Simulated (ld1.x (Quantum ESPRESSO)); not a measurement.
Before and after: TM potential for Po

ld1.x (Quantum ESPRESSO) 7.5 input, shortened:

```
&input
   title='Po', zed=84., rel=1, dft='PZ', iswitch=3,
   config='[Xe] 4f14 5d10 6s2 6p4 6d-2'
 /
 &inputp
   pseudotype=2, tm=.true., lloc=-1, rcloc=1.90,
   nlcc=.true., new_core_ps=.true., rcore=1.00
 /
3
6S  1  0   2.00   0.00  1.70  1.70  0.0
6P  2  1   4.00   0.00  2.05  2.05  0.0
6D  3  2  -2.00   0.15  1.80  1.80  0.0
 &test
   configts(1)='6s2 6p4'
 /
```

All-electron outer shells of the reference configuration (LDA (PZ), scalar-relativistic, ld1.x):

| shell | level (eV) | outermost node (bohr) | outermost maximum (bohr) |
| --- | --- | --- | --- |
| 5p | -106.27 | 0.47 | 0.83 |
| 5d | -33.33 | 0.50 | 0.99 |
| 6s | -17.20 | 0.96 | 1.79 |
| 6p | -5.82 | 1.11 | 2.30 |

Change: local potential all-electron potential smoothed inside 1.94 bohr (lloc = -1).

Cutoffs: the cutoffs (Ry, on a coarse ladder) from which the occupation-weighted sum of valence levels, in a spherical-Bessel basis at the reference potential, stays within 10 and 1 mRy of its value at 400 Ry; they do not see the model core or the augmentation charge, which bear on the density cutoff. Errors are all-electron minus pseudo energies relative to the spin-unpolarised reference configuration.

Question: Predict the effect on cutoff, ghosts and configuration errors.

Answer: The potential gets neither clearly harder nor softer (30 Ry and 60 Ry → 30 Ry and 60 Ry); both files keep a bound ghost (d, s); the number of tests that count goes from 9 to 4; of the 4 tests that both files solve, the error grows in 3 and shrinks in 0 by more than 15 % and 0.3 meV (median size 4.3 → 6.7 meV).

| quantity | base | changed |
| --- | --- | --- |
| cutoff, loose | 30 Ry | 30 Ry |
| cutoff, tight | 60 Ry | 60 Ry |
| bound ghosts | d, s | d, s |
| tests counted (converged, no solver errors) | 9 of 9 | 4 of 9 |
| error for 6s2 6p3, meV [ΔE 9.43 eV] | -6.8 | -11 |
| error for 6s0 6p6, meV [ΔE 23.47 eV] | -64 | -68 |
| error for 6s2 6p3.5, meV [ΔE 3.79 eV] | -1.8 | -2.7 |
| error for 6s2 6p4 (spin-polarised), meV [ΔE -0.44 eV] | -1.0 | -2.7 |
| s: phases at 2.25 bohr within 0.05 rad from the reference energy up to (Ry; the scan ends near 5) | to the end of the scan | to the end of the scan |
| p: phases at 2.25 bohr within 0.05 rad from the reference energy up to (Ry; the scan ends near 5) | 0.6 | 0.8 |
| d: phases at 2.25 bohr within 0.05 rad from the reference energy up to (Ry; the scan ends near 5) | 0.9 | 0.9 |

Changed file: Tests not counted: 6s2 6p2 (solver errors, printed error -77.6 eV); 6s2 6p1 (solver errors, printed error -46.5 eV); 6s1 6p4 (solver errors, printed error +6.3 eV); 6s1 6p5 (solver errors, printed error -4.6 eV); 6s2 6p3 (spin-polarised) (solver errors, printed error -9.5 eV). A true bound ghost makes a file unfit for plane-wave use even where its test errors are small: the radial tests pick states by their node count and pass the ghost by. Where a test does run into it, the solver fails or the error is huge.

The phases are scanned on a grid, which can step over a narrow ghost, so a range of agreement may be shorter than given.

Of two timed runs behind this, the shorter needed 1.6 s of wall time and the longer 2 s, on one thread (processor not recorded).
